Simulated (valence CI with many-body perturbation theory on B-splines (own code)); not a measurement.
**Questions on Fm⁶⁰⁺**

Level of theory: valence CI with perturbative core correlation (CI+MBPT): four valence electrons over a frozen Dirac-Fock core [Kr], radial functions for each j: 9 s, 9 p, 10 d, 8 f, 5 g, 3 h, 1 i, with the one-electron correlation potential Σ1, the two-electron term Σ2, the three-electron term Σ3, Breit, model QED; selected CI, second order for the rest (own B-spline code, finite nucleus).

The last digits are not significant, and no measured levels were compared; by estimate large intervals hold to a few tenths of a per cent, small ones and those within an open d or f shell to about a per cent. The list stops below the first excitations out of the core. Only levels of the ground parity were solved; by the run's estimate the other parity begins above the list, which can be wrong where configurations are misplaced.

Levels are named by their leading jj configuration (3d3/2^4 stands for four electrons in 3d with j = 3/2), which in mixed levels can hold well under half, so a name can repeat and another be missing.

Rates and lifetimes use the calculated energies. Strong lines usually hold to 10 to 20 %, long lifetimes can be off by a factor of two.

Problem. What is the ground level?

Solution. (4d3/2^4) J=0, composition 62 % 4d4 3P + 22 % 4d4 5D + 16 % 4d4 1S.

Problem. How well does LS coupling describe the low levels?

Solution. Among the lowest 18 levels the leading LS term, summed over configurations, holds 49 % on average. For single configurations the figures are 49 % in LS and 99 % in jj coupling. Terms mix most in the J = 2 level at 754910 cm⁻¹, where the leading one holds 23 %.

Problem. What is the ionisation energy?

Solution. 3988.2 eV; NIST lists 3986 ± 10 eV (theoretical).

The calculation behind this took 1.9 min of wall time on one thread of Arm Neoverse V1. The host was shared, so the time is rough.
